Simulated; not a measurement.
All-electron atom: U+ in [Rn] 5f3 7s2 (the NIST ground configuration).

All-electron calculation, Dirac Kohn-Sham, LDA (Slater exchange, Perdew-Wang correlation), spin-unpolarised, spherical densities, finite nucleus; open shells fill j = l - 1/2 first; Fermi nuclear charge, rms radius 5.8571 fm. Program: a radial shooting solver on a logarithmic mesh with Libxc functionals.

Energy parts (hartree):
| part | energy |
|---|---|
| total | -28050.6748 |
| kinetic | 34287.1824 |
| electron-nucleus | -72321.4813 |
| Hartree | 10447.6544 |
| exchange-correlation | -464.0303 |

Orbitals (lengths in bohr, moments of r in powers of bohr; r(max) is where P^2 peaks):
orbital,occ.,eigenvalue (hartree),<r>,r(max),<r^4>,small-component weight
1s1/2,2,-4247.032,0.01367,0.008138,1.968e-07,1.27e-01
2s1/2,2,-793.5328,0.05659,0.04861,0.00002669,3.00e-02
2p1/2,2,-766.2542,0.04578,0.03465,0.00001522,3.02e-02
2p3/2,4,-625.7721,0.05600,0.04359,0.00002873,2.55e-02
3s1/2,2,-200.4939,0.1473,0.1372,0.0009496,1.03e-02
3p1/2,2,-187.8643,0.1383,0.1269,0.0008033,1.03e-02
3p3/2,4,-155.5043,0.1567,0.1446,0.001276,8.89e-03
3d3/2,4,-135.0978,0.1351,0.1112,0.0008076,8.78e-03
3d5/2,6,-128.5242,0.1405,0.1159,0.0009222,8.44e-03
4s1/2,2,-51.23411,0.3204,0.3053,0.01931,3.73e-03
4p1/2,2,-45.50724,0.3184,0.3010,0.01962,3.64e-03
4p3/2,4,-37.06157,0.3551,0.3356,0.02994,3.11e-03
4d3/2,4,-27.82863,0.3518,0.3232,0.03144,2.90e-03
4d5/2,6,-26.27425,0.3628,0.3332,0.03534,2.77e-03
4f5/2,6,-14.12937,0.3521,0.2831,0.03780,2.43e-03
4f7/2,8,-13.72441,0.3575,0.2875,0.04001,2.38e-03
5s1/2,2,-11.59190,0.6678,0.6342,0.3494,1.20e-03
5p1/2,2,-9.35782,0.6945,0.6522,0.4198,1.11e-03
5p3/2,4,-7.34874,0.7743,0.7247,0.6487,9.27e-04
5d3/2,4,-4.06006,0.8686,0.7842,1.113,7.33e-04
5d5/2,6,-3.76268,0.8971,0.8082,1.269,6.93e-04
6s1/2,2,-2.02229,1.473,1.351,8.417,2.93e-04
6p1/2,2,-1.37411,1.645,1.473,13.68,2.34e-04
6p3/2,4,-1.04245,1.880,1.668,23.63,1.80e-04
5f5/2,3,-0.40542,1.449,1.056,15.38,2.98e-04
5f7/2,0,-0.37443,1.494,1.077,17.89,2.83e-04
7s1/2,2,-0.37153,3.676,3.289,330.1,4.74e-05

The highest occupied level is 7s1/2 at -10.110 eV. The configuration is held as typed, so some empty levels lie below it. For comparison, the ionisation energy in NIST's Atomic Spectra Database is 11.6 eV (measured). In exact Kohn-Sham theory the highest level is minus the ionisation energy, but local and semilocal functionals leave it too shallow, through self-interaction and a potential that decays too fast; potentials with the right tail come closer.

Beside tabulated values, note that spin-unpolarised runs miss the spin-polarisation part of the exchange energy of open shells.

The calculation behind this needed 0.22 s of wall time on one thread (processor not recorded).
